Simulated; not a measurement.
One change: `CC(C)[O][Sn][F]` becomes `BOC(C)C`.

PBE0-D4/def2-TZVP geometries, multiplicity 1. Each molecule was computed in one conformer, which needn't be the lowest.

Elements past krypton have def2 core potentials.

```json
{"property": "HOMO–LUMO gap (PBE/def2-TZVPP) / eV", "`CC(C)[O][Sn][F]`": "3.41"}
{"property": "HOMO–LUMO gap (B3LYP/def2-TZVPP) / eV", "`CC(C)[O][Sn][F]`": "4.97"}
{"property": "LUMO energy (PBE0/def2-TZVPP) / eV", "`CC(C)[O][Sn][F]`": "-2.25"}
{"property": "size of the dipole moment (B3LYP/def2-TZVPP) / D", "`CC(C)[O][Sn][F]`": "1.67"}
{"property": "size of the dipole moment (PBE/def2-TZVPP) / D", "`CC(C)[O][Sn][F]`": "1.46"}
{"property": "LUMO energy (B3LYP/def2-TZVPP) / eV", "`CC(C)[O][Sn][F]`": "-2.49"}
```

**Question.** What does the change do to each property? (An estimate is asked.)

**Answer.** The program gave:
```
                                        property  `BOC(C)C`  shift
             HOMO–LUMO gap (PBE/def2-TZVPP) / eV       5.73   2.32
           HOMO–LUMO gap (B3LYP/def2-TZVPP) / eV       7.74   2.77
              LUMO energy (PBE0/def2-TZVPP) / eV      -0.28   1.97
size of the dipole moment (B3LYP/def2-TZVPP) / D       1.83   0.16
  size of the dipole moment (PBE/def2-TZVPP) / D       1.88   0.42
             LUMO energy (B3LYP/def2-TZVPP) / eV      -0.53   1.96
```

With PBE0 the HOMO falls by 0.82 eV and the LUMO rises by 1.97 eV, so the gap widens by about 2.79 eV. PBE moves the HOMO by -0.69 eV and ωB97M-V by -0.94 eV. Dipoles are sizes alone; their direction can turn.

B3LYP here is the variant with VWN-RPA as its local correlation; programs differ in this.

Positive LUMOs are unbound, so they and the gaps depend on the basis.

Wall times of runs on species here (13 to 14 atoms): PBE0-D4/def2-TZVPP single point (2 runs), 2.9 to 8 s each on 2 to 4 threads, plus one NVIDIA H100 GPU for one of the runs; B97M-V/def2-TZVPP single point, 8.5 s on 4 threads; PBE0-D4/def2-TZVP relaxation (2 runs), 18 to 34 s each on 2 to 4 threads, plus one NVIDIA H100 GPU for one of the runs; PBE0-D4/def2-TZVP vibrational analysis, 2.8 min on 4 threads. The processor was AMD EPYC 7R13 (where recorded). Some hosts and some GPUs were shared, and the program was a development build.
